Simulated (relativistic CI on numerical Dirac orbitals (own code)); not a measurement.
**Bh LXXXV: q coefficients and field-shift factors**

Method of calculation: Dirac-Coulomb-Breit CI, orbitals from a KLI potential per configuration, derivatives by finite differences, unscaled Slater integrals, QED left out (own radial code, finite nucleus).

CI space (outside the closed core [Ne]): 3s2.3p6.3d5, 3s2.3p5.3d6, 3s2.3p4.3d7, 3s.3p6.3d6, 3p6.3d7, 3s.3p5.3d7, 3s2.3p6.3d4.4s, 3s2.3p6.3d3.4s2. Levels of other configurations are missing.

With x = (α/α₀)² − 1 an excitation energy changes as ω = ω₀ + qx; K = 2q/ω₀ is the relative enhancement. Terms are leading LS components, so labels can repeat. The field-shift factor is F = δν/δ⟨r²⟩ for the transition from the lowest level.

Lowest level 3s2.3p6.3d5 2D_5/2.

```
              Level  ω₀ (cm⁻¹)   q (cm⁻¹)     K  F (GHz/fm²)
 3s2.3p6.3d5 6S_5/2    3076653  3.393e+06  2.21          635
3s2.3p6.3d5 2H_11/2    3194678  3.317e+06  2.08          637
 3s2.3p6.3d5 4G_7/2    3203861  3.365e+06   2.1          636
 3s2.3p6.3d5 4D_3/2    3247839  3.396e+06  2.09          637
 3s2.3p6.3d5 2G_9/2    3292605  3.352e+06  2.04          639
 3s2.3p6.3d5 2D_5/2    3358901  3.375e+06  2.01          640
 3s2.3p6.3d5 2G_7/2    3409548  3.373e+06  1.98          641
 3s2.3p6.3d5 2S_1/2    3450630  3.415e+06  1.98          642
 3s2.3p6.3d5 2D_3/2    3689488  3.428e+06  1.86          660
 3s2.3p6.3d5 6S_5/2    6271766  6.787e+06  2.16         1270
3s2.3p6.3d5 4G_11/2    6360405  6.719e+06  2.11         1270
 3s2.3p6.3d5 4D_7/2    6382198  6.766e+06  2.12         1270
 3s2.3p6.3d5 4G_9/2    6396031  6.738e+06  2.11         1270
```

At this charge energies of transitions that change n are usually good to better than 1 %, and those within a shell (Δn = 0) to a few per cent.
